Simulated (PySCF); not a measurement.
Spectroscopy problems

PySCF 2.14.0 with density-fitted response routines calculation with GFN2-xTB structure and GIAO PBE0/pcSseg-1 shieldings; one conformer, averaged over atoms made equivalent by symmetry, fast rotation or ring inversion, non-relativistic, no solvent.

δ = σ(ref) − σ, references computed at the same level: 1H and 13C against TMS. Where no couplings were computed, multiplicities follow the n + 1 count of equivalent neighbours, and m marks all less simple cases (inequivalent or close neighbours, rings, F or P nearby). Shifts are as computed. Against solution values, carbons near 30 ppm lie about +3 ppm off and those near 130 ppm about +5 ppm; carbons on Cl a further +6 ppm. Of 1309 compounds with measured shifts, 239 miss one by over three times the rms of a fit or turn the order of signals round; such compounds aren't used in these exercises. Carbons bonded to Cl come out too deshielded. OH and NH positions are gas-phase values without hydrogen bonding to other molecules.

Problem. C$_{6}$H$_{9}$ClN$_{2}$Si. 1H NMR (600 MHz, computed): δ 8.88 (d, 1H), 7.59 (s, 1H), 7.35 (d, 1H), 5.32 (s, 2H), 2.97 (s, 3H), 1.33 (br s, 1H). 13C{1H} NMR (computed): δ 168.9, 155.7, 155.4, 135.8, 129.2, 31.3. Identify the compound.

Solution. `InChI=1S/C6H9ClN2Si/c1-8-10-6-4-5(7)2-3-9-6/h2-4,8H,10H2,1H3`. Rings plus π bonds: 4 (1 ring in the answer). 6 carbon signals for 6 carbons: no two carbons are equivalent. Carbon types of the structure: 2 × C, 3 × CH, 1 × CH3, leaving 3 H on heteroatoms. δC 155.7: aromatic CH next to a ring nitrogen; the adjacent pyridine-type nitrogen withdraws density from it. δC 155.4: aromatic carbon bearing chlorine. δC 135.8, 129.2: aromatic CH; the aromatic region. δH 8.88: hydrogen on an aromatic CH next to a ring nitrogen; ring current plus the neighbouring ring nitrogen.

The data come from this structure; uniqueness wasn't tested.

Problem. C$_{6}$H$_{9}$ClN$_{2}$Si. 1H NMR (600 MHz, computed): δ 8.27 (d, 1H), 7.22 (m, 1H), 6.89 (d, 1H), 4.80 (t, 2H), 3.66 (t, 2H), 3.59 (br s, 2H). 13C{1H} NMR (computed): δ 153.7 (C), 145.5 (C), 144.3 (CH), 130.3 (CH), 122.3 (CH), 29.3 (CH2). Identify the compound.

Solution. SMILES C1=CN=C([SiH2]CCl)C(N)=C1. The formula gives 4 degrees of unsaturation (1 ring in the answer). 6 carbon signals for 6 carbons: no two carbons are equivalent. Carbon types of the structure: 2 × C, 3 × CH, 1 × CH2, leaving 4 H on heteroatoms. δC 153.7: aromatic carbon bearing nitrogen; σ withdrawal by the attached heteroatom moves it downfield of the ring CH carbons. δC 145.5: substituted aromatic carbon next to a ring nitrogen. δC 144.3: aromatic CH next to a ring nitrogen; the adjacent pyridine-type nitrogen withdraws density from it. δC 130.3, 122.3: aromatic CH.

This is the structure that produced the data.

Two timed runs behind this (PBE0/pcSseg-1 NMR shielding; inputs of 19 atoms) took 94 s of wall time each, on one thread of Arm Neoverse N1. The hosts were shared with other jobs.
